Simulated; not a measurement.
Results of a calculation; reference values are marked as such.
All-electron atom: Pa+ in [Rn] 5f2 7s2. Code: a radial shooting solver on a logarithmic mesh with Libxc functionals. Model: Dirac Kohn-Sham, PBE, spin-unpolarised, spherical densities, point nucleus; open shells fill j = l - 1/2 first.

Radial electron density D(r) = 4 pi r^2 rho(r):

```
   r/bohr * D(r) (the largest magnitude, 175, reaches the edge; | marks zero)
 0.001674 |            *
 0.002288 |                  *
  0.00315 |                         *
 0.004338 |                                 *
 0.005927 |                                       *
 0.008162 |                                           *
  0.01115 |                                          *
  0.01536 |                                       *
  0.02115 |                                       *
  0.02889 |                                              *
  0.03978 |                                                      *
  0.05435 |                                                   *
  0.07485 |                                            *
   0.1031 |                                                  *
   0.1408 |                                                 *
   0.1939 |                                 *
   0.2671 |                                    *
   0.3648 |                               *
   0.5024 |               *
   0.6864 |           *
   0.9453 |       *
    1.302 |   *
    1.778 | *
    2.449 |*
    3.373 *
    4.608 *
    6.345 *
    8.669 *
```

D(r) has 4 maxima, at r = 0.00898, 0.0428, 0.119, 0.296 bohr, and minima at 0.0183, 0.0755, 0.212 bohr, inside which lie 2.06, 10.91, 30.10 electrons.

The run behind this took 0.24 s of wall time on one thread (processor not recorded).
